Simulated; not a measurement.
Program: an electronic-structure code.

The input (input.yaml):

```yaml
crystal:
  periodic: [false, false, false]
  atoms:
    - { symbol: Ta, position_ang: [-0.03694, -0.136897, 0.089237] }
    - { symbol: F, position_ang: [1.778137, -0.71236, 0.18475] }
    - { symbol: O, position_ang: [-0.294121, -0.632047, 1.894921] }
    - { symbol: H, position_ang: [-0.323824, -0.76439, 2.844101] }
    - { symbol: F, position_ang: [0.470312, 0.742124, -1.520282] }
    - { symbol: F, position_ang: [-1.447975, 1.127562, 0.212937] }
    - { symbol: F, position_ang: [-0.875095, -1.589491, -0.729595] }
    - { symbol: S, position_ang: [1.324995, 2.252892, 1.059817] }
    - { symbol: H, position_ang: [1.208387, 2.079051, 2.397254] }
    - { symbol: H, position_ang: [2.568325, 1.716757, 1.02686] }
basis:
  gaussian: { orbitals: def2-SVP }
hamiltonian:
  xc: b3lyp
neb:
  order_check: false
  images: 2
  f_tol: 0.05
  max_iterations: 8
  climbing: true
  final_atoms:
    - { symbol: Ta, position_ang: [-0.17268574, 0.28426333, 0.20482402] }
    - { symbol: F, position_ang: [2.0712751, -0.40438116, 0.3079441] }
    - { symbol: O, position_ang: [-0.33610208, -0.34473167, 1.97072753] }
    - { symbol: H, position_ang: [-0.1905563, -0.65650295, 2.86735133] }
    - { symbol: F, position_ang: [0.42251375, 1.03708313, -1.42938691] }
    - { symbol: F, position_ang: [-1.90637085, 0.94378805, 0.04751977] }
    - { symbol: F, position_ang: [-0.19964882, -1.42859896, -0.57451406] }
    - { symbol: S, position_ang: [1.24186822, 2.20052903, 1.06787882] }
    - { symbol: H, position_ang: [1.10565969, 1.96588615, 2.39417687] }
    - { symbol: H, position_ang: [2.33624802, 0.48586605, 0.60347853] }
  initial_path: idpp
  relax_end_points: true
```

Launched with:

```bash
$ dft run input.yaml --threads 4 --pin off --max-ram 5120MiB --backend cpu --events-out ev --progress --plain --runs-dir out
```

Task: What does the program answer?

Result: The input was rejected before any iteration.

```
Error: invalid value for `basis.gaussian`: such a run doesn't read neb.relax_end_points; remove what it names
```

Timing: the B3LYP/def2-SVP path search behind this (10 atoms in its input) lasted 0.02 s of wall time on 4 threads of Arm Neoverse V1. The host was shared, and the program was a development build.
